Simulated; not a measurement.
Ra20+, 68 electrons, occupied as [Xe] 4f14 (the NIST ground configuration). All-electron calculation, scalar-relativistic Kohn-Sham, PBE, spin-unpolarised, spherical densities, point nucleus. Program: a radial shooting solver on a logarithmic mesh with Libxc functionals.

Unscreened Slater integrals over Kohn-Sham orbitals (eV).

integral    value
F0(5p,5p)  32.079
F2(5p,5p)  17.401
F0(5p,5s)  33.443
G1(5p,5s)  22.464
F0(5p,4f)  39.147
F2(5p,4f)  12.793
G2(5p,4f)  4.1173
G4(5p,4f)  3.7774
F0(5p,4d)  39.156
F2(5p,4d)  12.894
G1(5p,4d)  3.6241
G3(5p,4d)  3.6814
F0(5s,5s)  35.097
F0(5s,4f)  42.081
G3(5s,4f)  5.0919
F0(5s,4d)  42.095
G2(5s,4d)  4.8713
F0(4f,4f)  65.065
F2(4f,4f)  33.468
F4(4f,4f)  21.587
F6(4f,4f)  15.711
F0(4f,4d)  64.194
F2(4f,4d)  31.980
F4(4f,4d)  20.738
G1(4f,4d)  35.330
G3(4f,4d)  23.399
G5(4f,4d)  16.901
F0(4d,4d)  64.183
F2(4d,4d)  32.744
F4(4d,4d)  22.094

The calculation behind this needed 0.16 s of wall time on one thread (processor not recorded).
